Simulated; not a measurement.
Species: Np. Configuration: [Rn] 5f4 6d1 7s2. All-electron calculation, scalar-relativistic Kohn-Sham, r2SCAN, spin-polarised, spherical densities, finite nucleus; open shells are filled with parallel spins first (spin-orbit coupling, left out, can overturn this in heavy ions); meta-GGA in the generalised Kohn-Sham scheme; Fermi nuclear charge, rms radius 5.7436 fm. Program: a radial shooting solver on a logarithmic mesh with Libxc functionals.

Radial electron density D(r) = 4 pi r^2 rho(r):

r (bohr)  D(r) (e/bohr)  spin D(r)
0.001661          43.52   0.000115
0.002288          61.88   0.000155
0.003176          84.68   0.000191
0.004373          108.0   0.000195
0.006023          127.0   0.000120
0.008361          134.9  -0.000115
0.01151           128.6  -0.000571
0.01586           118.7   -0.00123
0.02201           127.4   -0.00184
0.03031           161.2   -0.00175
0.04174           183.5  0.0000337
0.05795           160.2    0.00697
0.0798            147.0     0.0376
0.1099            175.5      0.158
0.1526            145.9      0.464
0.2101            108.4      0.794
0.2893            128.2      0.612
0.4016            82.05     0.0115
0.5531            43.49      0.548
0.7617            35.77       2.49
1.049             19.53       3.38
1.456             11.13       2.51
2.005             5.645       1.34
2.762             2.070      0.659
3.834            0.9423      0.255
5.279            0.3799     0.0386
7.27            0.07161   -0.00448
10.09          0.004366  -0.000750

D(r) has 4 maxima, at r = 0.00843, 0.0417, 0.116, 0.287 bohr, and minima at 0.0170, 0.0737, 0.205 bohr, inside which lie 1.84, 10.84, 30.09 electrons.

Time and hardware: the calculation behind this took 0.35 s on one thread (processor not recorded).
